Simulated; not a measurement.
One start relaxed at several levels (unnamed code in def2-TZVP; correlated levels with the program's default frozen cores; PBE unrestricted, r2SCAN unrestricted, B3LYP (VWN5) unrestricted, PBE0 unrestricted, CCSD(T) unrestricted): BCl, multiplicity 1.

```xyz
2

B     -0.4924    -0.4514    -0.4594
Cl     0.4924     0.4514     0.4594
```
Charge 0, spin multiplicity 1.

CCSD(T) started from a stationary point reached with PBE0/def2-TZVP. Bonds are judged by distance (1.2 times the sum of covalent radii, 1.32 for bridging hydrogen, 1.5 where pieces are held stiffly; atoms across a flat four-ring of two O, N, S or halogen bridges, and doubly bridged s-block atoms, are not joined).

```json
[
 {"level": "PBE", "first stationary point": "minimum", "lowering from it (kcal/mol)": "0.0", "final structure": "same bonds", "point group": "C∞v", "B–Cl bonds (Å)": "1.732", "lowest mode (cm⁻¹)": "815", "rough cost (core-s, shared machine)": "20"},
 {"level": "r2SCAN", "first stationary point": "minimum", "lowering from it (kcal/mol)": "0.0", "final structure": "same bonds", "point group": "C∞v", "B–Cl bonds (Å)": "1.724", "lowest mode (cm⁻¹)": "831", "rough cost (core-s, shared machine)": "50"},
 {"level": "B3LYP (VWN5)", "first stationary point": "minimum", "lowering from it (kcal/mol)": "0.0", "final structure": "same bonds", "point group": "C∞v", "B–Cl bonds (Å)": "1.722", "lowest mode (cm⁻¹)": "829", "rough cost (core-s, shared machine)": "30"},
 {"level": "PBE0", "first stationary point": "minimum", "lowering from it (kcal/mol)": "0.0", "final structure": "same bonds", "point group": "C∞v", "B–Cl bonds (Å)": "1.718", "lowest mode (cm⁻¹)": "845", "rough cost (core-s, shared machine)": "30"},
 {"level": "CCSD(T)", "first stationary point": "minimum", "lowering from it (kcal/mol)": "0.0", "final structure": "same bonds", "point group": "C∞v", "B–Cl bonds (Å)": "1.725", "lowest mode (cm⁻¹)": "845", "rough cost (core-s, shared machine)": "400 (from a pre-relaxed start)"}
]
```

No other multiplicity that converged ends lower.
PBE, r2SCAN, B3LYP (VWN5), PBE0: At the end point <S²> = 0.00.
CCSD(T): <S²> of the reference determinant is 0.18 against 0.00 for a pure state.
CCSD(T): The T1 diagnostic is 0.058, a warning sign for a single-reference method.
